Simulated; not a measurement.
`NBC[SiH2]Cl` + `NC=O` → `NBNC=O` + `C[SiH2]Cl`  (ligand exchange at a B–C bond)

Isolated molecules relaxed with PBE0-D4/def2-TZVP; ΔE leaves out vibrations. CBS: MP2 limit from def2 TZ/QZ plus the TZ coupled-cluster correction, frozen cores. This one scheme is used for every species. Functionals use def2-TZVPP. B3LYP here is the variant with VWN-RPA as its local correlation; programs differ in this. Each species was taken in one conformer, which may not be the lowest.

| level | ΔE (kJ/mol) | difference from CCSD(T)/CBS |
| --- | --- | --- |
| PBE-D4 | -60.1 | 6.3 |
| r2SCAN-D4 | -65.4 | 1.0 |
| PBE0-D4 | -61.9 | 4.5 |
| B3LYP-D4 | -66.8 | -0.4 |
| ωB97X-V | -65.5 | 0.9 |
| ωB97M-V | -64.9 | 1.5 |
| B2PLYP | -70.5 | -4.1 |
| PBE | -63.4 | 3.0 |
| r2SCAN | -66.4 | 0.0 |
| PBE0 | -65.0 | 1.4 |
| B3LYP | -72.1 | -5.7 |
| HF/def2-TZVPP | -80.0 | -13.6 |
| MP2/def2-TZVPP | -66.0 | 0.4 |
| SCS-MP2/def2-TZVPP | -69.2 | -2.8 |
| CCSD/def2-TZVPP | -69.2 | -2.8 |
| CCSD(T)/def2-TZVPP | -67.5 | -1.1 |
| HF/def2-QZVPP | -80.5 | -14.1 |
| MP2/def2-QZVPP | -65.5 | 0.9 |
| SCS-MP2/def2-QZVPP | -68.9 | -2.5 |
| HF/CBS(def2) | -80.6 | -14.2 |
| MP2/CBS(def2) | -64.9 | 1.5 |
| CCSD/CBS(def2) | -68.2 | -1.8 |
| CCSD(T)/CBS | -66.4 | 0 |

Largest T1 diagnostic among the species: 0.016.

In def2-TZVPP, CCSD(T) changes the Hartree–Fock value by +12.5 kJ/mol (the triples alone add +1.7 kJ/mol) and MP2 changes it by +14.0 kJ/mol. The D4 term adds +5.3 kJ/mol with B3LYP and +3.1 kJ/mol with PBE0; it sums over pairs of atoms, weighted by their polarisabilities, and B3LYP, whose exchange is more repulsive, gets the larger term.

CCSD(T)/CBS has its own doubt, a few kJ/mol and more with outer-core shells, so smaller differences from it don't rank the levels.

Wall-clock times of runs on species here (6 to 12 atoms): PBE-D4/def2-TZVPP single point (4 runs), 0.35 to 5.5 s each; r2SCAN-D4/def2-TZVPP single point (4 runs), 0.55 to 11 s each; wB97X-V/def2-TZVPP single point (4 runs), 0.75 to 17 s each; wB97M-V/def2-TZVPP single point (4 runs), 0.9 to 24 s each; PBE0-D4/def2-TZVP relaxation (4 runs), 1.9 to 66 s each; CCSD(T)/def2-TZVPP single point (4 runs), 1.8 s to 4.7 min each. They ran on 2 to 4 threads of various AMD EPYC and Arm Neoverse processors (where recorded). Some hosts were shared, and the program was a development build.
